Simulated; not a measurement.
Reaction (formal exchange of groups at a B–S bond): `CSB[SiH2]O` + `BC(C)(C)C` → `BB[SiH2]O` + `CSC(C)(C)C`

Program: an electronic-structure code. Geometries: PBE0-D4/def2-TZVP. ΔE: electronic, gas phase. CCSD(T)/CBS is the MP2 limit (def2-TZVPP, def2-QZVPP) plus CCSD(T) − MP2 in def2-TZVPP, frozen cores. DFT in def2-TZVPP. Each species was taken in one conformer, which may not be the lowest. Close contacts that the SMILES don't draw, and that count in the energies: H···B 1.34 Å in `BB[SiH2]O`.

Question: Is it downhill or uphill in electronic energy at CCSD(T)/CBS, and by how much? (Estimate.)

Answer: Computed: Uphill: ΔE = +108.9 kJ/mol.

Question: What do these levels give: PBE-D4, revPBE-D4, r2SCAN-D4, B97M-V, BHLYP-D4, revPBE, r2SCANh, LC-ωPBE, MP2/def2-SVP, CCSD/def2-TZVPP, HF/def2-QZVPP, HF/CBS(def2)? (An estimate is asked.)

Answer: the program gave: PBE-D4 93.4, revPBE-D4 97.3, r2SCAN-D4 103.6, B97M-V 105.6, BHLYP-D4 141.9, revPBE 110.9, r2SCANh 107.2, LC-ωPBE 112.7, MP2/def2-SVP 127.2, CCSD/def2-TZVPP 128.1, HF/def2-QZVPP 189.7, HF/CBS(def2) 189.5 kJ/mol.

Largest T1 diagnostic among the species: 0.014.

From BLYP to BHLYP (50 % exact exchange), in def2-TZVPP and without D4, ΔE moves by +16.9 kJ/mol. At CCSD(T), def2-SVP lies +27.8 kJ/mol from the extrapolated value and def2-TZVPP +7.8 kJ/mol.

Wall times of runs on species here (10 to 18 atoms): revPBE-D4/def2-TZVPP single point (4 runs), 2 to 2.7 s each on 2 to 4 threads, plus one NVIDIA H100 GPU for one of the runs; PBE0-D4/def2-TZVP vibrational analysis (3 runs), 1.9 to 4.4 min each on 2 to 4 threads. They ran on various AMD EPYC and Arm Neoverse processors. The hosts and some GPUs were shared, and the program was a development build.
